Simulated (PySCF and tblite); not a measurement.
Results of a calculation; reference values are marked as such.
5 constitutional isomers of C₆H₃Cl₂F:

```json
{"isomer": "A", "SMILES": "[F:1][C@@:2]12[CH:3]=[CH:4][C@:5]1([Cl:6])[C:7]([Cl:8])=[CH:9]2"}
{"isomer": "B", "SMILES": "[CH:1]#[C:2][C:3]#[C:4][C@H:5]([Cl:6])[C@H:7]([F:8])[Cl:9]"}
{"isomer": "C", "SMILES": "[F:1][C:2]1=[CH:3][C@@:4]2([Cl:5])[C@@H:6]3[C@H:7]2[C@:8]13[Cl:9]"}
{"isomer": "D", "SMILES": "[F:1][C:2]1=[CH:3][C:4]([Cl:5])=[CH:6]/[C:7]1=[CH:8]\\[Cl:9]"}
{"isomer": "E", "SMILES": "[CH:1]#[C:2]/[CH:3]=[CH:4]\\[C:5]([Cl:6])=[C:7](/[F:8])[Cl:9]"}
```

Each isomer is a Boltzmann average at 298.15 K over at most 3 conformers: GFN2-xTB geometries, energies B3LYP/def2-SVP (IEF-PCM, cyclohexane) (D3(BJ) added where defined), GIAO shieldings KT2/pcSseg-1 (IEF-PCM, cyclohexane), GFN2-xTB thermal terms. Programs: PySCF with density fitting and tblite.

Problem. What shifts does each isomer give (ppm)?

Solution. 
A: ¹H (against TMS): 6.94 (H4, 1H), 6.78 (H3, 1H), 6.45 (H9, 1H). ¹³C (against TMS): 156.2 (C7), 148.8 (C4), 143.6 (C3), 137.0 (C9), 107.7 (C2), 91.4 (C5).

B: ¹H (against TMS): 6.62 (H7, 1H), 5.14 (H5, 1H), 2.04 (H1, 1H). ¹³C (against TMS): 113.1 (C7), 77.3 (C3), 72.2 (C1), 65.3 (C2), 64.7 (C4), 61.3 (C5).

C: ¹H (against TMS): 5.06 (H3, 1H), 4.43 (H6/H7, 2H). ¹³C (against TMS): 169.2 (C2), 99.7 (C3), 63.0 (C6/C7), 49.1 (C8), 48.0 (C4).

D: ¹H (against TMS): 7.05 (H8, 1H), 5.85 (H6, 1H), 5.44 (H3, 1H). ¹³C (against TMS): 157.8 (C2), 138.8 (C4), 135.9 (C7), 133.2 (C8), 105.0 (C3), 102.2 (C6).

E: ¹H (against TMS): 6.66 (H4, 1H), 5.75 (H3, 1H), 3.96 (H1, 1H). ¹³C (against TMS): 155.1 (C7), 126.5 (C4), 122.2 (C5), 105.9 (C3), 97.8 (C1), 82.5 (C2).

Shifts are unscaled: against experiment ¹³C can be off by 15 ppm or more and ¹H by 0.8 ppm. The search found a single conformer for at least one isomer; other rotamers may be missing.

Cost: the run behind this (12 atoms in its input) needed 4.8 min of wall time on one thread of Intel Xeon 6975P-C, with a peak memory of 0.78 GiB. The host was shared with other jobs.
